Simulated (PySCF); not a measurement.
Constitutional and geometric isomers with formula C2H6OSi. All species are isolated molecules in the gas phase. One relaxed conformer stands for each flexible species; it need not be the lowest. Strings in code marks are SMILES. All members: neutral, multiplicity 1. Level: B3LYP-D3(BJ)/def2-TZVP (PySCF), beside PBE-D3(BJ)/def2-TZVP // B3LYP-D3(BJ)/def2-TZVP (PySCF) at the same geometries. B3LYP has the VWN-RPA correlation part, as in Gaussian.  Orbital energies are measured against the vacuum level.

```
species                                                     LUMO, PBE (eV)  LUMO, B3LYP-D3(BJ) (eV)
----------------------------------------------------------  --------------  -----------------------
`CC(O)=[SiH2]` (Si–C–O–H torsion 17°)                                -2.18                 withheld
`C[Si](C)=O`                                                         -1.75                    -1.08
`C=C[SiH2]O` (C–C–Si–O torsion -7°, C–Si–O–H torsion -69°)           -1.49                    -0.70
`C1C[SiH2]O1`                                                        -1.00                    -0.34
`C=C(O)[SiH3]` (Si–C–O–H torsion 0°)                                 -0.99                    -0.24
`C/C=[SiH]\O` (C–Si–O–H torsion 0°)                                  -0.98                    -0.34
`C=CO[SiH3]` (C–C–O–Si torsion 180°)                                 -0.75                    -0.08
`O[C@@H]1C[SiH2]1` (H–O–C–Si torsion 142°)                           -0.63                    -0.05
```

### Question
Fit y = a + b·x, y being the LUMO at the first level, to the 7 complete rows by least squares, with x = the PBE value in eV. Give a, b and the rms residual, and predict the withheld value.

### Answer
Means of the 7 rows: x̄ = -1.0843, ȳ = -0.40429 eV. Σ(x − x̄)² = 0.95277 and Σ(x − x̄)(y − ȳ) = 0.86677, so b = 0.910 and a = ȳ − b·x̄ = 0.582 eV. The rms residual is 0.055 eV. At x = -2.18 the line gives -1.40 eV, outside the range of the fitted rows. The run for `CC(O)=[SiH2]` (Si–C–O–H torsion 17°) gave -1.61 eV, so the line is off by 0.21 eV, more than twice the rms residual.

Codes: PySCF.
